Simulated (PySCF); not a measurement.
Members of one series of related molecules.

All values: PBE0/pcSseg-1 (PySCF) at GFN2-xTB geometries, gas phase, one conformer each.

(1) Rank by the highest Hirshfeld charge on any atom, lowest value first.
A. `CS(=O)(=O)[C@]1([SiH3])C=CO[SiH2]1`
B. `O=S(=O)(O)[C@@]1([SiH3])C=CO[SiH2]1`
C. `CC(=O)[C@@]1([SiH3])C=CO[SiH2]1`
D. `[SiH3]N([SiH3])[C@]1([SiH3])C=CO[SiH2]1`
E. `O([C@@]1([SiH2]OC=C1)[SiH3])[SiH3]`

(2) Rank by HOMO–LUMO gap, lowest first.
A. `C=CC[C@]1([SiH3])C=CO[SiH2]1`
B. `FC(F)[C@@]1([SiH3])C=CO[SiH2]1`
C. `CC[C@]1([SiH3])C=CO[SiH2]1`
D. `[H]/N=C\[C@@]1([SiH3])C=CO[SiH2]1`
E. `[SiH3][C@@H]1C=CO[SiH2]1`
F. `[SiH3]N([SiH3])[C@]1([SiH3])C=CO[SiH2]1`

(3) Rank by the highest IAO charge on any atom, lowest value first.
A. `CC(=O)[C@@]1([SiH3])C=CO[SiH2]1`
B. `[SiH3]O[C@@]1([SiH3])C=CO[SiH2]1`
C. `O=S(=O)(O)[C@@]1([SiH3])C=CO[SiH2]1`
D. `CS(=O)(=O)[C@]1([SiH3])C=CO[SiH2]1`

## Answers

(1) D (+0.403 e), E (+0.415 e), C (+0.430 e), A (+0.503 e), B (+0.537 e).

(2) F (5.82 eV), D (6.23 eV), A (6.43 eV), C (6.58 eV), E (6.74 eV), B (6.90 eV).

(3) B (+0.986 e), A (+1.016 e), D (+1.983 e), C (+2.141 e).

All values together:

```csv
SMILES,change,formula,μ (D),HOMO (eV),LUMO (eV),lowest IAO charge (e),highest IAO charge (e),lowest Hirshfeld charge (e),highest Hirshfeld charge (e)
[SiH3][C@@H]1C=CO[SiH2]1,parent,C3H8OSi2,1.02,-6.46,0.28,-0.667 (C),+1.003 (Si),-0.219 (O),+0.418 (Si)
CC[C@]1([SiH3])C=CO[SiH2]1,H on C replaced by C2H5,C5H12OSi2,1.23,-6.40,0.18,-0.603 (O),+0.982 (Si),-0.218 (O),+0.409 (Si)
[SiH3][C@]1(C2CC2)C=CO[SiH2]1,H on C replaced by cPr,C6H12OSi2,1.32,-6.39,0.14,-0.603 (O),+0.974 (Si),-0.218 (O),+0.407 (Si)
[SiH3]N([SiH3])[C@]1([SiH3])C=CO[SiH2]1,H on C replaced by N(SiH3)2,C3H13NOSi4,0.20,-6.29,-0.47,-0.773 (N),+0.974 (Si),-0.263 (N),+0.403 (Si)
CS(=O)(=O)[C@]1([SiH3])C=CO[SiH2]1,H on C replaced by SO2CH3,C4H10O3SSi2,3.63,-7.10,-0.57,-0.909 (O),+1.983 (S),-0.319 (O),+0.503 (S)
FC(F)[C@@]1([SiH3])C=CO[SiH2]1,H on C replaced by CHF2,C4H8F2OSi2,1.34,-6.89,0.02,-0.602 (O),+1.005 (Si),-0.215 (O),+0.419 (Si)
O=S(=O)(O)[C@@]1([SiH3])C=CO[SiH2]1,H on C replaced by SO3H,C3H8O4SSi2,2.70,-7.18,-0.46,-0.876 (O),+2.141 (S),-0.308 (O),+0.537 (S)
[H]/N=C\[C@@]1([SiH3])C=CO[SiH2]1,H on C replaced by CH=NH,C4H9NOSi2,1.87,-6.68,-0.45,-0.600 (O),+0.997 (Si),-0.243 (N),+0.416 (Si)
C=CC[C@]1([SiH3])C=CO[SiH2]1,H on C replaced by allyl,C6H12OSi2,0.93,-6.48,-0.05,-0.606 (O),+0.995 (Si),-0.219 (O),+0.413 (Si)
C=C(C)[C@@]1([SiH3])C=CO[SiH2]1,H on C replaced by isopropenyl,C6H12OSi2,0.88,-6.45,0.10,-0.602 (O),+0.998 (Si),-0.217 (O),+0.410 (Si)
[SiH3]O[C@@]1([SiH3])C=CO[SiH2]1,H on C replaced by OSiH3,C3H10O2Si3,0.50,-6.75,-0.31,-0.649 (O),+0.986 (Si),-0.224 (O),+0.415 (Si)
CC(=O)[C@@]1([SiH3])C=CO[SiH2]1,H on C replaced by COCH3,C5H10O2Si2,2.28,-6.76,-0.63,-0.601 (O),+1.016 (Si),-0.227 (O),+0.430 (Si)
```

Conformers: `[CH3:1][CH2:2][C@:3]1([SiH3:4])[CH:5]=[CH:6][O:7][SiH2:8]1` with C1–C2–C3–Si4 173°; `[SiH3:1][C@:2]1([CH:3]2[CH2:4][CH2:5]2)[CH:6]=[CH:7][O:8][SiH2:9]1` with Si1–C2–C3–C4 91°; `[SiH3:1][N:2]([SiH3:3])[C@:4]1([SiH3:5])[CH:6]=[CH:7][O:8][SiH2:9]1` with Si1–N2–C4–Si5 140°; `[CH3:1][S:2](=[O:3])(=[O:4])[C@:5]1([SiH3:6])[CH:7]=[CH:8][O:9][SiH2:10]1` with C1–S2–C5–Si6 161°; `[F:1][CH:2]([F:3])[C@@:4]1([SiH3:5])[CH:6]=[CH:7][O:8][SiH2:9]1` with F1–C2–C4–Si5 -50°; `[O:1]=[S:2](=[O:3])([OH:4])[C@@:5]1([SiH3:6])[CH:7]=[CH:8][O:9][SiH2:10]1` with O1–S2–O4–H 16°, O1–S2–C5–Si6 -68°; `[H]/[N:1]=[CH:2]\[C@@:3]1([SiH3:4])[CH:5]=[CH:6][O:7][SiH2:8]1` with N1–C2–C3–Si4 80°; `[CH2:1]=[CH:2][CH2:3][C@:4]1([SiH3:5])[CH:6]=[CH:7][O:8][SiH2:9]1` with C1–C2–C3–C4 112°, C2–C3–C4–Si5 60°; `[CH2:1]=[C:2]([CH3:3])[C@@:4]1([SiH3:5])[CH:6]=[CH:7][O:8][SiH2:9]1` with C1–C2–C4–Si5 -128°; `[SiH3:1][O:2][C@@:3]1([SiH3:4])[CH:5]=[CH:6][O:7][SiH2:8]1` with Si1–O2–C3–Si4 -156°; `[CH3:1][C:2](=[O:3])[C@@:4]1([SiH3:5])[CH:6]=[CH:7][O:8][SiH2:9]1` with C1–C2–C4–Si5 -156°.

Problem. Give the shifts from the parent, `[SiH3][C@@H]1C=CO[SiH2]1`.

Solution. 
```
                                 SMILES  change in μ (D)  change in HOMO (eV)  change in LUMO (eV)
             CC[C@]1([SiH3])C=CO[SiH2]1            +0.21                +0.06                -0.10
          [SiH3][C@]1(C2CC2)C=CO[SiH2]1            +0.30                +0.07                -0.14
[SiH3]N([SiH3])[C@]1([SiH3])C=CO[SiH2]1            -0.82                +0.17                -0.75
     CS(=O)(=O)[C@]1([SiH3])C=CO[SiH2]1            +2.61                -0.64                -0.85
         FC(F)[C@@]1([SiH3])C=CO[SiH2]1            +0.32                -0.43                -0.26
    O=S(=O)(O)[C@@]1([SiH3])C=CO[SiH2]1            +1.68                -0.72                -0.74
      [H]/N=C\[C@@]1([SiH3])C=CO[SiH2]1            +0.85                -0.22                -0.73
           C=CC[C@]1([SiH3])C=CO[SiH2]1            -0.09                -0.02                -0.33
        C=C(C)[C@@]1([SiH3])C=CO[SiH2]1            -0.14                +0.01                -0.18
       [SiH3]O[C@@]1([SiH3])C=CO[SiH2]1            -0.52                -0.29                -0.59
        CC(=O)[C@@]1([SiH3])C=CO[SiH2]1            +1.26                -0.30                -0.91
```

Run times: 12 timed runs behind this (PBE0/pcSseg-1 NMR shielding; inputs of 14 to 22 atoms) needed 34 s to 2.1 min of wall time each (median 79 s), on one thread of Arm Neoverse N1 or Arm Neoverse V1. The hosts were shared with other jobs, which can slow a run.
